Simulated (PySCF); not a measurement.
CH4As2GaN

The system: CH4As2GaN, a small molecule; neutral, singlet. The structure, one conformer, was relaxed in the gas phase by PBE0-D3(BJ)/def2-SVP. No frequency run checks that it is a minimum.

SMILES: N#[C][Ga]([AsH2])[AsH2]

```xyz
9

As    1.539   -1.403    1.180
Ga    0.159    0.306    0.197
As    0.259    1.257   -2.010
C    -1.039    1.226    1.444
N    -1.764    1.766    2.174
H     0.320   -2.040    1.836
H     1.440   -2.276   -0.065
H     0.392   -0.117   -2.658
H    -1.262    1.258   -2.106
```
Atoms count from 1 in this order.

Shieldings: GIAO PBE0/pcSseg-1. Shifts are against computed references at the same level: C TMS (σ 184.4 ppm), H TMS (σ 31.27 ppm). Core levels by delta-SCF with SCAN, pcX-2 on the ionised atom and pcseg-1 elsewhere, spin-free X2C; from the vacuum level, for chosen atoms.

Task: Give the NMR and core-level values of the distinct atoms.

Result: 
```csv
atoms,bonded to,σ (ppm),δ (ppm),core level (eV)
As1 As3,1 Ga + 2 H,1854.8,-,-
Ga2,2 As + 1 C,1050.0,-,-
C4,1 Ga + 1 N,52.7,131.7,1s 291.10
N5,1 C,-120.0,-,1s 404.62
H6 H9,1 As,28.70,2.57,-
H7 H8,1 As,28.99,2.28,-
```

Values are those of this one static structure; atoms that internal rotation interchanges would show their mean in an NMR spectrum.

The core-hole states of C4, N5 are spin-contaminated (⟨S²⟩ 0.82, 0.82 against 0.75 for a pure doublet), so those values and differences from them are less sure.

Task: By CAM-B3LYP/def2-SVPD (TDDFT singlets, Tamm-Dancoff triplets, ionisation by delta-SCF), where does absorption start, and what does vertical ionisation take?

Result: The lowest singlet lies at 4.03 eV (f 0.032), the strongest of the first 6 at 6.01 eV (f 0.179), the lowest triplet at 3.54 eV; vertical ionisation takes 9.29 eV.

Shieldings and excitations lack spin-orbit coupling, which matters at and next to atoms heavier than Zn.

The 3 runs behind this took 2.4 min in all, one thread each of Arm Neoverse V2 on a shared host, launched as `OMP_NUM_THREADS=1 python cluster_run.py task.json out`.
